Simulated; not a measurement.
ScMe3 (C3H9Sc). Total charge 0; singlet. Geometry PBE0-D4/def2-SVP, basis def2-TZVP.

```xyz
13

Sc   -0.0008   -0.0002    0.0022
C    -0.0369    2.1098   -0.5466
H    -0.2254    2.2707   -1.6247
H     0.9227    2.6091   -0.3090
H    -0.8151    2.6694    0.0074
C     0.2464   -0.5837    2.0888
H     1.1834   -1.1537    2.2430
H    -0.5713   -1.2462    2.4328
H     0.2779    0.2802    2.7790
C    -0.2157   -1.5263   -1.5400
H    -0.2265   -2.5552   -1.1342
H     0.6099   -1.4781   -2.2767
H    -1.1487   -1.3959   -2.1219
```

| run | HOMO (eV) | LUMO (eV) |
| --- | --- | --- |
| A | -9.85 | 0.84 |
| B | -5.65 | -2.42 |
| C | -9.18 | 0.10 |
| D | -6.72 | -1.79 |
| E | -5.41 | -2.78 |
| F | -9.07 | -0.27 |

Task: The runs used HF, PBE, PBE0, r2SCAN, ωB97M-V, ωB97X-V. Estimate which is which.

Result: A HF (100 % exact exchange); B r2SCAN (0 % exact exchange); C ωB97X-V (range-separated); D PBE0 (25 % exact exchange); E PBE (0 % exact exchange); F ωB97M-V (range-separated). Exact exchange lowers occupied and raises empty levels; among semilocal functionals meta-GGAs tend to open the gap a little, and such runs are hard to tell apart. The gap grows from 2.63 eV (PBE) to 10.69 eV (HF).

Timing: 6 timed runs behind this (inputs of 13 atoms) took 4.2 to 17 s of wall time each (median 6.8 s), on 4 threads of Intel Xeon at 2.5 GHz. Among them: PBE0-D4/def2-TZVP single point, 6.5 s; wB97M-V/def2-TZVP single point, 17 s; wB97X-V/def2-TZVP single point, 17 s. This isn't a like-for-like benchmark. The hosts were shared with other jobs. The program was a development build.
